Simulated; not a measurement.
Reactions of C2H9AlSSi (`C[SiH2]C[S][AlH2]`).

Gas-phase electronic energies from the program, PBE0-D4/def2-TZVP geometries. CBS: MP2 limit from def2 TZ/QZ plus the TZ coupled-cluster correction, frozen cores. This one scheme is used for every species. For Br outer-core shells are correlated without core-valence functions, which leaves a few kJ/mol of doubt a bond. Scalar relativity is left out up to krypton. One conformer a species, not always the lowest. Close contacts that the SMILES don't draw, and that count in the energies: Al···F 2.00 Å in `FC[S][AlH2]`.

Problem. Order these by ΔE at CCSD(T)/CBS, lowest first. (Estimate.)
A. `C[SiH2]C[S][AlH2]` + `[SiH3][SiH2]S` → `[AlH2][SiH2][SiH3]` + `C[SiH2]CSS`
B. `C[SiH2]C[S][AlH2]` + `BNC` → `BN(C)[SiH2]C` + `C[S][AlH2]`
C. `C[SiH2]C[S][AlH2]` + H–F → `FC[S][AlH2]` + `C[SiH3]`
D. `C[SiH2]C[S][AlH2]` + `OB[SiH3]` → `C[SiH2]OB[SiH3]` + `C[S][AlH2]`
E. `C[SiH2]C[S][AlH2]` + HBr → `C[SiH2]CBr` + `[AlH2][SH]`
F. `C[SiH2]C[S][AlH2]` + `NB(O)F` → `C[SiH2]OB(N)F` + `C[S][AlH2]`
G. `C[SiH2]C[S][AlH2]` + `FCS` → `C[SiH2]SCF` + `C[S][AlH2]`

Solution. F (-136.1 kJ/mol), D (-119.7 kJ/mol), G (-91.3 kJ/mol), B (-71.3 kJ/mol), E (-33.6 kJ/mol), C (+49.0 kJ/mol), A (+156.7 kJ/mol).

Largest T1 diagnostic: 0.014, for `OB[SiH3]`.

Wall-clock times of runs on species here: PBE0-D4/def2-TZVP vibrational analysis (15 runs), 1.2 s to 3.4 min each. They ran on 2 to 4 threads of various AMD EPYC, Arm Neoverse and Intel Xeon processors (where recorded). Some shared hosts; development build.
